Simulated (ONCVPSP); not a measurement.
## Pseudopotential generation for aluminium: ONCV, LDA (Perdew-Wang 92), scalar-relativistic.

ONCVPSP 4.0.1 was run on this input:

```
# ATOM AND REFERENCE CONFIGURATION
# atsym  z   nc   nv     iexc    psfile
  Al 13.00    3    1  -001012      upf
#
#   n    l    f
    1    0    2.00
    2    0    2.00
    2    1    6.00
    3    0    2.00
#
# PSEUDOPOTENTIAL AND OPTIMIZATION
# lmax
    1
#
#   l,   rc,      ep,       ncon, nbas, qcut
    0    1.50    0.00    5    8    3.90
    1    1.60    0.21    4    9    6.10
#
# LOCAL POTENTIAL
# lloc, lpopt,  rc(5),   dvloc0
    4    5    1.35    2.00
#
# VANDERBILT-KLEINMAN-BYLANDER PROJECTORs
# l, nproj, debl
    0    2    2.50
    1    3    3.90
#
# MODEL CORE CHARGE
# icmod, fcfact, rcfact
    3    4.00    1.05
#
# LOG DERIVATIVE ANALYSIS
# epsh1, epsh2, depsh
   -2.00    5.00    0.02
#
# OUTPUT GRID
# rlmax, drl
    6.00    0.01
#
# TEST CONFIGURATIONS
# ncnf
    4
# nvcnf
#   n    l    f
    2
    3    0    2.00
    3    1    1.00
#
    1
    3    0    1.00
#
    2
    3    0    2.00
    3    1    0.50
#
    2
    3    0    1.00
    3    1    2.00
#
```

Command:

```bash
oncvpsp.x < Al.dat > Al.out
```

Resulting log (shortened: citation, most of the input echo, consistency checks and plot data are left out):

```
ONCVPSP  (Optimized Norm-Conservinng Vanderbilt PSeudopotential)
scalar-relativistic version 4.0.1

#   n    l    f        energy (Ha)
    1    0    2.00    -5.5595091E+01
    2    0    2.00    -4.2582670E+00
    2    1    6.00    -2.8701014E+00
    3    0    2.00    -5.4817653E-01

Reference configufation results
  iterations    26
  all-electron total energy (Ha)   -2.41551372D+02

Begin loop to  construct optimized pseudo wave functions
and semi-local pseudopoentials for all angular momenta

   Wellstate for l =  0  n =  5
     eigenvalue =   1.9518
     asymptotic potential =   2.4518
     half-point radius =  3.5750

Calculating optimized projector #   1

 for l=   0

    Fraction of norm inside rc  0.147774
    Optimizing pswf for qcut=   3.89 a_B^-1,  ecut=   7.57 Ha

optimize: ERROR ps0norm > uunorm, code will stop
```

The run stopped because the continuity conditions at rc already need more norm inside rc than the all-electron wave has, so norm conservation cannot be met.

The run took about 0.3 s on one core of a shared server CPU.
